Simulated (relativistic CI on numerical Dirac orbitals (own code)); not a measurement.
Inner-shell lines of Es79+

These numbers are calculated, not measured: Dirac-Coulomb-Breit CI, orbitals from a KLI potential per configuration, model QED, valence Slater integrals scaled by 0.9 (own radial code, finite nucleus).

CI space (outside the closed core 2s2 2p6 3s2 3p6): 1s²3d², 1s3d²4p. Levels of other configurations are missing.

The table holds the strongest lines. The upper levels have an inner-shell vacancy. Auger decay, open to those above the ionisation limit, is not computed, and radiative decays to configurations outside the model are missing too. Absolute energies can be off by a few tenths of a per cent, and at this charge the scaling can make term splittings too narrow, so close lines can change order. LS names give the leading component, which can be well under half, for lower levels too. Brackets number the levels in order of energy.

```
  E (eV)              Upper           Lower   A (s⁻¹)  gA (s⁻¹)
138731.3  1s3d²4p ³G°5 [19]  1s²3d² ¹G4 [5]  2.51e+15  2.76e+16
138733.1  1s3d²4p ⁵G°4 [16]  1s²3d² ³F3 [3]  2.49e+15  2.24e+16
138739.0  1s3d²4p ³F°4 [24]  1s²3d² ¹G4 [5]  2.35e+15  2.12e+16
138749.3  1s3d²4p ³G°5 [40]  1s²3d² ³F4 [7]  2.52e+15  2.77e+16
138750.8  1s3d²4p ³D°3 [45]  1s²3d² ¹D2 [8]  2.55e+15  1.78e+16
138751.3  1s3d²4p ⁵D°4 [42]  1s²3d² ³F4 [7]  2.34e+15  2.10e+16
139311.5  1s3d²4p ³F°2 [38]  1s²3d² ³F2 [1]  3.84e+15  1.92e+16
139313.4  1s3d²4p ³G°3 [39]  1s²3d² ³F2 [1]  4.90e+15  3.43e+16
139320.3  1s3d²4p ³D°3 [68]  1s²3d² ³P2 [4]  4.31e+15  3.01e+16
139321.3  1s3d²4p ³D°2 [77]  1s²3d² ³P1 [6]  5.06e+15  2.53e+16
139321.6  1s3d²4p ³G°4 [56]  1s²3d² ³F3 [3]  3.36e+15  3.02e+16
139322.3  1s3d²4p ³F°3 [59]  1s²3d² ³F3 [3]  4.33e+15  3.03e+16
139322.7  1s3d²4p ¹G°4 [74]  1s²3d² ¹G4 [5]  3.85e+15  3.46e+16
139324.7  1s3d²4p ¹F°3 [75]  1s²3d² ¹G4 [5]  4.89e+15  3.43e+16
139326.4  1s3d²4p ¹H°5 [78]  1s²3d² ¹G4 [5]  5.01e+15  5.51e+16
139333.9  1s3d²4p ³F°4 [86]  1s²3d² ³F4 [7]  5.48e+15  4.93e+16
139334.3  1s3d²4p ³D°3 [95]  1s²3d² ¹D2 [8]  5.67e+15  3.97e+16
139335.0  1s3d²4p ³G°5 [87]  1s²3d² ³F4 [7]  5.32e+15  5.85e+16
139336.8  1s3d²4p ³D°3 [89]  1s²3d² ³F4 [7]  3.43e+15  2.40e+16
139338.0  1s3d²4p ¹D°2 [97]  1s²3d² ¹D2 [8]  4.86e+15  2.43e+16
```

The calculation behind this needed 0.21 s on one thread (processor not recorded).
